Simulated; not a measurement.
Reaction (redistribution): `CBO[SiH2]F` + `CCS[SiH2]C` → `C[SiH2]S[SiH2]F` + `CBOCC`

Program: an electronic-structure code. Geometries: PBE0-D4/def2-TZVP. ΔE: electronic, gas phase. CCSD(T)/CBS adds triple-zeta CCSD(T) − MP2 to the extrapolated MP2 energy (def2 sets, frozen cores). DFT in def2-TZVPP. B3LYP here is the variant with VWN-RPA as its local correlation; programs differ in this. Each species was taken in one conformer, which may not be the lowest.

`CBO[SiH2]F`:

```xyz
11

C    -1.461    0.617   -1.303
B    -0.091    0.256   -0.658
O    -0.036   -0.311    0.579
Si    1.229   -0.744    1.524
F     1.423    0.372    2.642
H    -1.491    1.689   -1.531
H    -2.321    0.364   -0.681
H    -1.562    0.116   -2.273
H     0.950    0.464   -1.232
H     2.477   -0.815    0.732
H     0.884   -2.008    2.201
```

`CCS[SiH2]C`:

```xyz
15

C    -2.427   -0.049   -0.327
C    -1.422   -1.181   -0.337
S    -0.066   -0.982    0.869
Si    1.134    0.481   -0.110
C     2.729    0.627    0.844
H    -1.964    0.897   -0.615
H    -3.238   -0.256   -1.032
H    -2.859    0.080    0.667
H    -1.897   -2.124   -0.060
H    -0.985   -1.321   -1.328
H     1.368    0.041   -1.515
H     0.452    1.805   -0.175
H     2.536    0.936    1.873
H     3.258   -0.328    0.865
H     3.380    1.373    0.381
```

`C[SiH2]S[SiH2]F`:

```xyz
12

C     0.476   -0.483    1.781
Si   -0.834   -0.802    0.500
S    -1.412    1.012   -0.510
Si    0.172    1.119   -1.899
F     1.581    1.298   -1.158
H     0.736   -1.410    2.299
H     1.377   -0.082    1.311
H     0.124    0.240    2.520
H    -2.087   -1.311    1.114
H    -0.353   -1.769   -0.522
H     0.284   -0.124   -2.695
H    -0.064    2.312   -2.740
```

`CBOCC`:

Z-matrix (Å, degrees):
```
C
B 1 1.561
H 1 1.091 2 113.4
H 1 1.096 2 110.2 3 -122.1
H 1 1.096 2 110.2 3 122.1
O 2 1.347 1 119.7 3 -0.2
H 2 1.208 1 121.9 3 179.8
C 6 1.418 2 122.3 1 179.2
C 8 1.509 6 110.3 2 -113.6
H 8 1.096 6 109.7 2 8.9
H 8 1.094 6 107.2 2 126.1
H 9 1.092 8 110.6 6 -56.8
H 9 1.092 8 110.8 6 63.4
H 9 1.093 8 110.2 6 -176.7
```

```json
{"level": "PBE-D4", "ΔE (kJ/mol)": "40.4", "difference from CCSD(T)/CBS": "-18.2"}
{"level": "r2SCAN-D4", "ΔE (kJ/mol)": "50.2", "difference from CCSD(T)/CBS": "-8.4"}
{"level": "PBE0-D4", "ΔE (kJ/mol)": "46.0", "difference from CCSD(T)/CBS": "-12.6"}
{"level": "B3LYP-D4", "ΔE (kJ/mol)": "53.4", "difference from CCSD(T)/CBS": "-5.2"}
{"level": "ωB97X-V", "ΔE (kJ/mol)": "51.4", "difference from CCSD(T)/CBS": "-7.2"}
{"level": "ωB97M-V", "ΔE (kJ/mol)": "52.9", "difference from CCSD(T)/CBS": "-5.7"}
{"level": "B2PLYP", "ΔE (kJ/mol)": "57.1", "difference from CCSD(T)/CBS": "-1.5"}
{"level": "PBE", "ΔE (kJ/mol)": "40.6", "difference from CCSD(T)/CBS": "-18.0"}
{"level": "r2SCAN", "ΔE (kJ/mol)": "50.3", "difference from CCSD(T)/CBS": "-8.3"}
{"level": "PBE0", "ΔE (kJ/mol)": "46.3", "difference from CCSD(T)/CBS": "-12.3"}
{"level": "B3LYP", "ΔE (kJ/mol)": "53.7", "difference from CCSD(T)/CBS": "-4.9"}
{"level": "HF/def2-TZVPP", "ΔE (kJ/mol)": "66.6", "difference from CCSD(T)/CBS": "8.0"}
{"level": "MP2/def2-TZVPP", "ΔE (kJ/mol)": "61.6", "difference from CCSD(T)/CBS": "3.0"}
{"level": "SCS-MP2/def2-TZVPP", "ΔE (kJ/mol)": "62.5", "difference from CCSD(T)/CBS": "3.9"}
{"level": "CCSD/def2-TZVPP", "ΔE (kJ/mol)": "59.2", "difference from CCSD(T)/CBS": "0.6"}
{"level": "CCSD(T)/def2-TZVPP", "ΔE (kJ/mol)": "57.2", "difference from CCSD(T)/CBS": "-1.4"}
{"level": "HF/def2-QZVPP", "ΔE (kJ/mol)": "68.5", "difference from CCSD(T)/CBS": "9.9"}
{"level": "MP2/def2-QZVPP", "ΔE (kJ/mol)": "63.1", "difference from CCSD(T)/CBS": "4.5"}
{"level": "SCS-MP2/def2-QZVPP", "ΔE (kJ/mol)": "63.9", "difference from CCSD(T)/CBS": "5.3"}
{"level": "HF/CBS(def2)", "ΔE (kJ/mol)": "68.7", "difference from CCSD(T)/CBS": "10.1"}
{"level": "MP2/CBS(def2)", "ΔE (kJ/mol)": "63.1", "difference from CCSD(T)/CBS": "4.5"}
{"level": "CCSD/CBS(def2)", "ΔE (kJ/mol)": "60.6", "difference from CCSD(T)/CBS": "2.0"}
{"level": "CCSD(T)/CBS", "ΔE (kJ/mol)": "58.6", "difference from CCSD(T)/CBS": "0"}
```

Largest T1 diagnostic among the species: 0.012.

In def2-TZVPP, CCSD(T) changes the Hartree–Fock value by −9.4 kJ/mol (the triples alone add −2.0 kJ/mol) and MP2 changes it by −5.0 kJ/mol. From PBE to PBE0 (25 % exact exchange), in def2-TZVPP and without D4, ΔE moves by +5.6 kJ/mol.

CCSD(T)/CBS has its own doubt, a few kJ/mol and more with outer-core shells, so smaller differences from it don't rank the levels.

Wall-clock times of runs on species here (11 to 15 atoms): PBE-D4/def2-TZVPP single point (4 runs), 2.3 to 4.2 s each on 2 to 4 threads, plus one NVIDIA H100 GPU for one of the runs; r2SCAN-D4/def2-TZVPP single point (4 runs), 2.9 to 8 s each on 2 to 4 threads, plus one NVIDIA H100 GPU for one of the runs; wB97X-V/def2-TZVPP single point (4 runs), 4.3 to 13 s each on 2 to 4 threads, plus one NVIDIA H100 GPU for one of the runs; B97M-V/def2-TZVPP single point (2 runs), 7.5 to 16 s each on 4 threads; PBE0-D4/def2-TZVP relaxation (4 runs), 26 to 46 s each on 2 to 4 threads, plus one NVIDIA H100 GPU for one of the runs; PBE0-D4/def2-TZVP vibrational analysis (2 runs), 2.8 to 5 min each on 4 threads. They ran on AMD EPYC 7R13 or Arm Neoverse V1 (where recorded). Some hosts and some GPUs were shared with other jobs. The program was a development build.
